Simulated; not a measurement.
Isoelectronic series with 15 electrons, each ion in its NIST ground configuration. Method: scalar-relativistic Kohn-Sham, PBE, spin-unpolarised, spherical densities, point nucleus; computed with a radial shooting solver on a logarithmic mesh with Libxc functionals. Total energies (hartree) and orbital eigenvalues (eV):

| ion | configuration | E (hartree) | 3p | 3s |
|---|---|---|---|---|
| P | [Ne] 3s2 3p3 | -341.90216 | -5.5068 | -13.9694 |
| V8+ | [Ne] 3s2 3p3 | -926.23120 | -189.1016 | -217.1805 |
| Ga16+ | [Ne] 3s2 3p3 | -1812.12900 | -573.4930 | -623.8988 |
| Ag32+ | [Ne] 3s2 3p3 | -4525.33628 | -1942.076 | -2059.384 |
| Cs40+ | [Ne] 3s2 3p3 | -6380.7756 | -2933.925 | -3107.011 |
| Eu48+ | [Ne] 3s2 3p3 | -8595.3352 | -4138.370 | -4393.646 |
| Lu56+ | [Ne] 3s2 3p3 | -11196.7594 | -5562.794 | -5939.914 |
| Au64+ | [Ne] 3s2 3p3 | -14221.7094 | -7216.039 | -7773.671 |
| Fr72+ | [Ne] 3s2 3p3 | -17719.6463 | -9108.542 | -9933.227 |
| Am80+ | [Ne] 3s2 3p3 | -21759.6134 | -11252.48 | -12472.96 |
| Lr88+ | [Ne] 3s2 3p3 | -26443.1157 | -13661.96 | -15473.95 |

Run times: 11 timed runs behind this took 0.08 to 0.11 s of wall time each (median 0.09 s), on one thread (processor not recorded).
